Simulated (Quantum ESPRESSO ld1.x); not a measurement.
ld1.x (Quantum ESPRESSO 7.5) input

```
 &input
    atom='Md',
    iswitch=1,
    rel=1,
    lsd=1,
    dft='SLA-VWN',
    config='[Rn] 5f13 7s2',
    verbosity='high',
    prefix='ld1',
    max_out_wfc=37,
    file_charge='ld1.rho',
 /
```

Output:

```
     Program LD1 v.7.5 starts

     --------------------------- All-electron run ----------------------------

     scalar relativistic calculation

     atomic number is101.00
     dft =SLA-VWN   lsd =1 sic =0 latt =0  beta=0.20 tr2=1.0E-14
     Exchange-correlation= SLA-VWN
                           (   1   2   0   0   0   0   0)
     mesh =2153 r(mesh) =  99.57185 a.u. xmin = -8.00 dx = 0.00800
     1 Ry =  13.60569312 eV, c = 137.03599908

     n l     nl                  e(Ry)          e(Ha)          e(eV)
     1 0     1S 1( 1.00)  -10773.860539634   -5386.930269817-146585.8402522
     2 0     2S 1( 1.00)   -2090.352136749   -1045.176068374 -28440.6896916
     2 1     2P 1( 3.00)   -1667.671172747    -833.835586373 -22689.8222065
     3 0     3S 1( 1.00)    -542.764308212    -271.382154106  -7384.6846156
     3 1     3P 1( 3.00)    -428.072434376    -214.036217188  -5824.2221765
     4 0     4S 1( 1.00)    -145.292783537     -72.646391769  -1976.8090258
     4 1     4P 1( 3.00)    -108.042764297     -54.021382148  -1469.9966952
     3 2     3D 1( 5.00)    -343.665181324    -171.832590662  -4675.8029941
     5 0     5S 1( 1.00)     -33.500358513     -16.750179256   -455.7955974
     5 1     5P 1( 3.00)     -21.491104629     -10.745552314   -292.4013745
     4 2     4D 1( 5.00)     -75.904078139     -37.952039069  -1032.7275939
     6 0     6S 1( 1.00)      -4.598121989      -2.299060994    -62.5606367
     5 2     5D 1( 5.00)     -10.422053845      -5.211026922   -141.7992663
     4 3     4F 1( 7.00)     -43.584674075     -21.792337037   -592.9997003
     6 1     6P 1( 3.00)      -1.886655203      -0.943327601    -25.6692517
     5 3     5F 1( 7.00)      -0.427648212      -0.213824106     -5.8184503
     7 0     7S 1( 1.00)      -0.317432947      -0.158716474     -4.3188953
     1 0     1S 2( 1.00)  -10773.860544791   -5386.930272396-146585.8403224
     2 0     2S 2( 1.00)   -2090.351436504   -1045.175718252 -28440.6801643
     2 1     2P 2( 3.00)   -1667.670466854    -833.835233427 -22689.8126023
     3 0     3S 2( 1.00)    -542.753758000    -271.376879000  -7384.5410727
     3 1     3P 2( 3.00)    -428.061269217    -214.030634608  -5824.0702668
     4 0     4S 2( 1.00)    -145.284960431     -72.642480215  -1976.7025870
     4 1     4P 2( 3.00)    -108.035509532     -54.017754766  -1469.8979891
     3 2     3D 2( 5.00)    -343.656010165    -171.828005083  -4675.6782142
     5 0     5S 2( 1.00)     -33.468712386     -16.734356193   -455.3650299
     5 1     5P 2( 3.00)     -21.452443552     -10.726221776   -291.8753637
     4 2     4D 2( 5.00)     -75.896068415     -37.948034208  -1032.6186161
     6 0     6S 2( 1.00)      -4.562363910      -2.281181955    -62.0741233
     5 2     5D 2( 5.00)     -10.378983553      -5.189491777   -141.2132652
     4 3     4F 2( 7.00)     -43.573615978     -21.786807989   -592.8492473
     6 1     6P 2( 3.00)      -1.862280115      -0.931140058    -25.3376118
     5 3     5F 2( 6.00)      -0.388168266      -0.194084133     -5.2812983
     7 0     7S 2( 1.00)      -0.314532259      -0.157266130     -4.2794294

     final scf error:  9.5E-15 reached in  30 iterations

     Etot =  -71273.712759 Ry,  -35636.856380 Ha, -969728.263540 eV
     Total magnetization:    1.00 Bohr mag.

     Ekin =   88109.425978 Ry,   44054.712989 Ha, 1198789.811096 eV
     Encl = -184466.183748 Ry,  -92233.091874 Ha,-2509790.287646 eV
     Eh   =   26172.248928 Ry,   13086.124464 Ha,  356091.587252 eV
     Exc  =   -1089.203917 Ry,    -544.601958 Ha,  -14819.374242 eV

     normalization and overlap integrals

     s(1S/1S) =  1.000000  <r> =   0.0118  <r2> =    0.0002  r(max) =   0.0067
     s(1S/2S) = -0.069055
     s(1S/3S) = -0.029885
     s(1S/4S) = -0.015377
     s(1S/5S) = -0.008058
     s(1S/6S) = -0.003580
     s(1S/7S) = -0.000993
     s(2S/2S) =  1.000000  <r> =   0.0494  <r2> =    0.0029  r(max) =   0.0415
     s(2S/3S) = -0.020113
     s(2S/4S) = -0.009824
     s(2S/5S) = -0.005082
     s(2S/6S) = -0.002250
     s(2S/7S) = -0.000624
     s(2P/2P) =  1.000000  <r> =   0.0475  <r2> =    0.0028  r(max) =   0.0365
     s(2P/3P) = -0.014614
     s(2P/4P) = -0.006835
     s(2P/5P) = -0.003397
     s(2P/6P) = -0.001276
     s(3S/3S) =  1.000000  <r> =   0.1279  <r2> =    0.0188  r(max) =   0.1182
     s(3S/4S) = -0.007376
     s(3S/5S) = -0.003653
     s(3S/6S) = -0.001602
     s(3S/7S) = -0.000443
     s(3P/3P) =  1.000000  <r> =   0.1347  <r2> =    0.0211  r(max) =   0.1240
     s(3P/4P) = -0.005903
     s(3P/5P) = -0.002808
     s(3P/6P) = -0.001046
     s(4S/4S) =  1.000000  <r> =   0.2745  <r2> =    0.0850  r(max) =   0.2631
     s(4S/5S) = -0.002733
     s(4S/6S) = -0.001163
     s(4S/7S) = -0.000321
     s(4P/4P) =  1.000000  <r> =   0.3005  <r2> =    0.1025  r(max) =   0.2850
     s(4P/5P) = -0.002159
     s(4P/6P) = -0.000783
     s(3D/3D) =  1.000000  <r> =   0.1231  <r2> =    0.0177  r(max) =   0.1016
     s(3D/4D) = -0.004331
     s(3D/5D) = -0.001844
     s(5S/5S) =  1.000000  <r> =   0.5548  <r2> =    0.3442  r(max) =   0.5320
     s(5S/6S) = -0.000811
     s(5S/7S) = -0.000221
     s(5P/5P) =  1.000000  <r> =   0.6319  <r2> =    0.4483  r(max) =   0.5998
     s(5P/6P) = -0.000537
     s(4D/4D) =  1.000000  <r> =   0.3104  <r2> =    0.1107  r(max) =   0.2873
     s(4D/5D) = -0.001598
     s(6S/6S) =  1.000000  <r> =   1.2251  <r2> =    1.6799  r(max) =   1.1106
     s(6S/7S) = -0.000122
     s(5D/5D) =  1.000000  <r> =   0.7294  <r2> =    0.6044  r(max) =   0.6656
     s(4F/4F) =  1.000000  <r> =   0.2996  <r2> =    0.1041  r(max) =   0.2448
     s(4F/5F) = -0.000851
     s(6P/6P) =  1.000000  <r> =   1.5861  <r2> =    2.8510  r(max) =   1.3674
     s(5F/5F) =  1.000000  <r> =   1.0885  <r2> =    1.4888  r(max) =   0.8064
     s(7S/7S) =  1.000000  <r> =   3.7432  <r2> =   15.9925  r(max) =   3.0922
     s(1S/1S) =  1.000000  <r> =   0.0118  <r2> =    0.0002  r(max) =   0.0067
     s(1S/2S) = -0.069055
     s(1S/3S) = -0.029886
     s(1S/4S) = -0.015377
     s(1S/5S) = -0.008062
     s(1S/6S) = -0.003573
     s(1S/7S) = -0.000987
     s(2S/2S) =  1.000000  <r> =   0.0494  <r2> =    0.0029  r(max) =   0.0415
     s(2S/3S) = -0.020113
     s(2S/4S) = -0.009824
     s(2S/5S) = -0.005084
     s(2S/6S) = -0.002246
     s(2S/7S) = -0.000620
     s(2P/2P) =  1.000000  <r> =   0.0475  <r2> =    0.0028  r(max) =   0.0365
     s(2P/3P) = -0.014615
     s(2P/4P) = -0.006835
     s(2P/5P) = -0.003399
     s(2P/6P) = -0.001271
     s(3S/3S) =  1.000000  <r> =   0.1279  <r2> =    0.0188  r(max) =   0.1182
     s(3S/4S) = -0.007376
     s(3S/5S) = -0.003655
     s(3S/6S) = -0.001599
     s(3S/7S) = -0.000441
     s(3P/3P) =  1.000000  <r> =   0.1347  <r2> =    0.0211  r(max) =   0.1240
     s(3P/4P) = -0.005903
     s(3P/5P) = -0.002809
     s(3P/6P) = -0.001041
     s(4S/4S) =  1.000000  <r> =   0.2745  <r2> =    0.0850  r(max) =   0.2631
     s(4S/5S) = -0.002734
     s(4S/6S) = -0.001161
     s(4S/7S) = -0.000319
     s(4P/4P) =  1.000000  <r> =   0.3005  <r2> =    0.1025  r(max) =   0.2850
     s(4P/5P) = -0.002160
     s(4P/6P) = -0.000779
     s(3D/3D) =  1.000000  <r> =   0.1231  <r2> =    0.0177  r(max) =   0.1016
     s(3D/4D) = -0.004331
     s(3D/5D) = -0.001845
     s(5S/5S) =  1.000000  <r> =   0.5547  <r2> =    0.3440  r(max) =   0.5320
     s(5S/6S) = -0.000810
     s(5S/7S) = -0.000220
     s(5P/5P) =  1.000000  <r> =   0.6317  <r2> =    0.4481  r(max) =   0.5998
     s(5P/6P) = -0.000535
     s(4D/4D) =  1.000000  <r> =   0.3104  <r2> =    0.1107  r(max) =   0.2873
     s(4D/5D) = -0.001599
     s(6S/6S) =  1.000000  <r> =   1.2267  <r2> =    1.6845  r(max) =   1.1106
     s(6S/7S) = -0.000121
     s(5D/5D) =  1.000000  <r> =   0.7292  <r2> =    0.6042  r(max) =   0.6656
     s(4F/4F) =  1.000000  <r> =   0.2996  <r2> =    0.1041  r(max) =   0.2448
     s(4F/5F) = -0.000849
     s(6P/6P) =  1.000000  <r> =   1.5909  <r2> =    2.8693  r(max) =   1.3783
     s(5F/5F) =  1.000000  <r> =   1.0953  <r2> =    1.5148  r(max) =   0.8064
     s(7S/7S) =  1.000000  <r> =   3.7594  <r2> =   16.1319  r(max) =   3.1170

     ------------------------ End of All-electron run ------------------------
```

Run on one thread of a shared host, so times are rough (Intel(R) Xeon(R) Processor @ 2.60GHz): 0.93 s of CPU time, 1.1 s wall, 30 iterations on 2153 mesh points.
